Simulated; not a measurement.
A set of 12 reactions (substitution), with CCSD(T)/CBS values in kJ/mol:

```csv
reaction,ΔE
`COB(C)OC` + `N[SiH2]F` → `CN[SiH2]F` + `COB(C)O`,-14.5
`C#CCOC(=O)C=C` + H₂Te → `C#CC[TeH]` + `C=CC(=O)O`,-54.6
`CC(C)[Si]N` + HI → `CC(C)I` + `N[SiH]`,12.8
`C=C[Se]C=N` + `NCF` → `C=CNCF` + `N=C[SeH]`,8.7
`C=CC[TeH]` + `C=N` → `C=NC[TeH]` + `C=C`,23.2
`B/N=C\OCC` + `[Cl][Hf]([Cl])([Cl])[SeH]` → `CC[Se][Hf]([Cl])([Cl])[Cl]` + `BN=CO`,-48.2
`[NH2][AlH][CH2][SiH3]` + HI → `[SiH3]CI` + `[NH2][AlH2]`,56.6
`NCCS` + CH₃NH₂ → `CNCCN` + H₂S,11.5
`CC(C)B(O)O` + `N[SiH2]CCl` → `CN[SiH2]CCl` + `CCB(O)O`,37.4
`CB1O[SiH]1[GeH3]` + `C=C(O)C=N` → `C=C(C=N)OC` + `[GeH3][SiH]1BO1`,136.5
`Cl[C@H](Br)[C@H](Cl)Br` + HBr → `ClC(Br)Br` + `ClCBr`,43.5
`[CH3][AlH][CH3]` + `[NH2][In]([NH2])[OH]` → `C[O][In]([NH2])[NH2]` + `[CH3][AlH2]`,107.4
```

Computed with an electronic-structure code on PBE0-D4/def2-TZVP structures; ΔE is electronic, products minus reactants. CBS: MP2 limit from def2 TZ/QZ plus the TZ coupled-cluster correction, frozen cores. This one scheme is used for every species. Functionals use def2-TZVPP. B3LYP here is the variant with VWN-RPA as its local correlation; programs differ in this. Elements past krypton have def2 core potentials. For Br, Ge, Hf, I, In, Se, Te outer-core shells are correlated without core-valence functions, which leaves a few kJ/mol of doubt a bond. Scalar relativity is left out up to krypton. Each species was taken in one conformer, which may not be the lowest. Close contacts that the SMILES don't draw, and that count in the energies: H···Hf 2.67 Å in `CC[Se][Hf]([Cl])([Cl])[Cl]`.

(1) Give the mean, mean absolute and largest difference (level minus CCSD(T)/CBS, kJ/mol) for: r2SCAN-D4, PBE0-D4, B3LYP-D4, ωB97X-V, ωB97M-V, B2PLYP, PBE, B3LYP, CCSD(T)/def2-TZVPP, HF/def2-QZVPP, MP2/def2-QZVPP, SCS-MP2/def2-QZVPP, HF/CBS(def2), CCSD/CBS(def2). (Best estimate.)

The largest T1 diagnostic in the set is 0.015, for `BN=CO` (customary mark 0.02).

CCSD(T)/CBS is a level of theory with its own doubt, and the functionals carry their triple-zeta basis error, so these figures describe this set and don't rank the functionals.

## Answers

(1) The program gave:
```tsv
level	mean	mean absolute	largest
r2SCAN-D4	1.7	5.6	11.3
PBE0-D4	0.7	5.1	10.2
B3LYP-D4	-1.1	5.2	-10.9
ωB97X-V	0.2	5.8	11.9
ωB97M-V	1.4	4.1	8.3
B2PLYP	-0.6	3.9	-12.9
PBE	-0.6	6.6	-20.2
B3LYP	-1.3	6.9	-23.1
CCSD(T)/def2-TZVPP	0.4	2.6	7.4
HF/def2-QZVPP	-1.8	11.4	32.6
MP2/def2-QZVPP	0.1	4.2	-12.0
SCS-MP2/def2-QZVPP	-1.4	2.3	-4.0
HF/CBS(def2)	-1.7	11.4	32.8
CCSD/CBS(def2)	0.1	1.4	4.8
```

Wall times of runs on species here (2 to 15 atoms): PBE0-D4/def2-TZVPP single point (47 runs), 0.25 to 11 s each on 2 to 4 threads, plus one NVIDIA H100 GPU for 4 of the runs; B97M-V/def2-TZVPP single point (38 runs), 0.55 to 22 s each on 2 to 4 threads, plus one NVIDIA H100 GPU for one of the runs; MP2/def2-QZVPP single point (38 runs), 3.5 to 57 s each on 2 to 4 threads, plus one NVIDIA H100 GPU for 5 of the runs; PBE0-D4/def2-TZVP vibrational analysis (38 runs), 1.5 s to 7.2 min each on 2 to 4 threads, plus one NVIDIA H100 GPU for 2 of the runs. They ran on various AMD EPYC, Arm Neoverse and Intel Xeon processors (where recorded). Some hosts and some GPUs were shared, and the program was a development build.
